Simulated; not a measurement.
Reaction (redistribution): `CC(C)[O][Mg][Cl]` + `[F][Sn-]1[O]C=CC=[O+]1` → `[Cl][Mg-]1[O]C=CC=[O+]1` + `CC(C)[O][Sn][F]`

Isolated molecules relaxed with PBE0-D4/def2-TZVP; ΔE leaves out vibrations. CCSD(T)/CBS is the MP2 limit (def2-TZVPP, def2-QZVPP) plus CCSD(T) − MP2 in def2-TZVPP, frozen cores. DFT in def2-TZVPP. B3LYP here is the variant with VWN-RPA as its local correlation; programs differ in this. def2 core potentials past Kr. For Mg, Sn outer-core shells are correlated without core-valence functions, which leaves a few kJ/mol of doubt a bond. Each species was taken in one conformer, which may not be the lowest.

`CC(C)[O][Mg][Cl]`:

```xyz
13

C     1.321    0.150    0.780
C     0.214   -0.528   -0.012
C    -0.999   -0.806    0.860
O    -0.141    0.241   -1.108
Mg   -0.632    1.356   -2.366
Cl   -1.235    2.716   -3.955
H     1.645   -0.468    1.621
H     0.968    1.109    1.174
H     2.185    0.339    0.140
H     0.601   -1.496   -0.370
H    -1.400    0.133    1.256
H    -0.744   -1.452    1.704
H    -1.782   -1.296    0.277
```

`[F][Sn-]1[O]C=CC=[O+]1`:

Cartesian coordinates in Å:
```
F -2.180 0.017 -1.704
Sn -2.396 0.026 0.233
O -0.785 1.461 0.385
C 0.442 1.226 0.196
C 1.064 -0.011 0.076
C 0.416 -1.234 0.205
O -0.816 -1.441 0.396
H 1.083 2.114 0.139
H 2.133 -0.023 -0.082
H 1.038 -2.136 0.156
```

`[Cl][Mg-]1[O]C=CC=[O+]1`:

```xyz
10

Cl   -1.999   -2.634   -2.491
Mg   -0.942   -1.241   -1.173
O    -1.032    0.674   -0.934
C    -0.334    1.329   -0.110
C     0.617    0.813    0.769
C     0.931   -0.542    0.854
O     0.422   -1.478    0.175
H    -0.499    2.414   -0.091
H     1.140    1.501    1.419
H     1.697   -0.836    1.583
```

`CC(C)[O][Sn][F]`:

Z-matrix (Å, degrees):
```
C
C 1 1.518
H 1 1.093 2 110.3
H 1 1.092 2 110.3 3 120.5
H 1 1.093 2 110.7 3 -119.8
C 2 1.518 1 112.1 3 58.5
O 2 1.416 1 111.0 3 -66.1
H 2 1.098 1 108.5 3 178.2
H 6 1.092 2 110.3 1 -179.0
H 6 1.093 2 110.7 1 61.3
H 6 1.093 2 110.3 1 -58.6
Sn 7 1.956 2 133.9 1 62.5
F 12 1.958 7 98.6 2 0.0
```

| level | ΔE (kJ/mol) | difference from CCSD(T)/CBS |
| --- | --- | --- |
| PBE-D4 | -71.9 | -3.0 |
| r2SCAN-D4 | -71.0 | -2.1 |
| PBE0-D4 | -71.6 | -2.7 |
| B3LYP-D4 | -72.2 | -3.3 |
| ωB97X-V | -71.1 | -2.2 |
| ωB97M-V | -69.5 | -0.6 |
| B2PLYP | -71.2 | -2.3 |
| PBE | -70.7 | -1.8 |
| r2SCAN | -70.5 | -1.6 |
| PBE0 | -70.4 | -1.5 |
| B3LYP | -70.5 | -1.6 |
| HF/def2-TZVPP | -71.3 | -2.4 |
| MP2/def2-TZVPP | -71.1 | -2.2 |
| SCS-MP2/def2-TZVPP | -71.4 | -2.5 |
| CCSD/def2-TZVPP | -72.6 | -3.7 |
| CCSD(T)/def2-TZVPP | -72.9 | -4.0 |
| HF/def2-QZVPP | -70.6 | -1.7 |
| MP2/def2-QZVPP | -68.5 | 0.4 |
| SCS-MP2/def2-QZVPP | -69.0 | -0.1 |
| HF/CBS(def2) | -70.5 | -1.6 |
| MP2/CBS(def2) | -67.1 | 1.8 |
| CCSD/CBS(def2) | -68.6 | 0.3 |
| CCSD(T)/CBS | -68.9 | 0 |

Largest T1 diagnostic among the species: 0.019.

CCSD(T)/CBS has its own doubt, a few kJ/mol and more with outer-core shells, so smaller differences from it don't rank the levels.

Wall times of runs on species here (10 to 13 atoms): PBE-D4/def2-TZVPP single point (4 runs), 3.2 to 6 s each on 2 to 4 threads, plus one NVIDIA H100 GPU for one of the runs; r2SCAN-D4/def2-TZVPP single point (4 runs), 5.5 to 9 s each on 2 to 4 threads, plus one NVIDIA H100 GPU for one of the runs; wB97X-V/def2-TZVPP single point (4 runs), 10 to 13 s each on 2 to 4 threads, plus one NVIDIA H100 GPU for one of the runs; wB97M-V/def2-TZVPP single point (4 runs), 12 to 20 s each on 2 to 4 threads, plus one NVIDIA H100 GPU for one of the runs; PBE0-D4/def2-TZVP relaxation (4 runs), 34 to 55 s each on 2 to 4 threads, plus one NVIDIA H100 GPU for one of the runs; CCSD(T)/def2-TZVPP single point (3 runs), 13 s to 20 min each on 2 to 4 threads, plus one NVIDIA H100 GPU for one of the runs. They ran on various AMD EPYC and Arm Neoverse processors. The hosts and some GPUs were shared with other jobs. The program was a development build.
